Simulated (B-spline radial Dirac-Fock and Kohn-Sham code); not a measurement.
**Electron momentum distribution of Rf⁶⁹⁺: Compton profiles**

System: rutherfordium as Rf⁶⁹⁺, configuration [Ar] 3d10 4s2 4p5 (predicted ground configuration).

Model: the impulse approximation on Dirac-Fock orbitals of the configuration average with a finite nucleus. Program: a B-spline atomic structure program. pz is in atomic units of momentum; subshell profiles are per electron, for a selection of subshells; open shells are spread over both j values by their weights.

```csv
pz,J total,J 3s1/2,J 3p1/2,J 3d3/2,J 4p3/2
0,1.041,0.0471,0.0274,0.0202,0.0557
0.6,1.039,0.0469,0.0274,0.0202,0.0557
0.8,1.037,0.0468,0.0274,0.0202,0.0557
1,1.034,0.0466,0.0274,0.0202,0.0556
1.2,1.031,0.0464,0.0274,0.0202,0.0556
1.4,1.027,0.0461,0.0274,0.0202,0.0556
1.6,1.023,0.0458,0.0274,0.0202,0.0555
1.8,1.018,0.0455,0.0274,0.0202,0.0554
2,1.012,0.0451,0.0273,0.0202,0.0552
2.5,0.9958,0.0440,0.0273,0.0202,0.0546
3,0.9760,0.0427,0.0273,0.0202,0.0537
4,0.9268,0.0396,0.0272,0.0202,0.0502
5,0.8679,0.0359,0.0270,0.0201,0.0447
7,0.7392,0.0278,0.0260,0.0201,0.0298
10,0.5796,0.0165,0.0230,0.0196,0.0115
15,0.4206,0.00597,0.0150,0.0171,0.00613
20,0.2927,0.00378,0.00751,0.0128,0.00441
30,0.1357,0.00315,0.00148,0.00505,0.000662
40,0.07169,0.00138,0.000995,0.00165,0.000473
60,0.02568,0.000162,0.000719,0.000185,0.000229
100,0.006659,0.000101,0.000155,6.00e-06,2.28e-05
```

J(0) = 1.041. The 4p3/2 subshell gives the largest part, 18 %.

Mean momentum ⟨p⟩ by subshell (a.u.): 1s1/2 145, 2s1/2 51.3, 2p1/2 65.7, 2p3/2 47.9, 3s1/2 25.2, 3p1/2 29.7, 3p3/2 24.6, 3d3/2 29.3, 3d5/2 28.0, 4s1/2 15.3, 4p1/2 17.2, 4p3/2 15.3.

Values without a named source are computed, but for edge energies of neutral atoms, which are taken from tables.
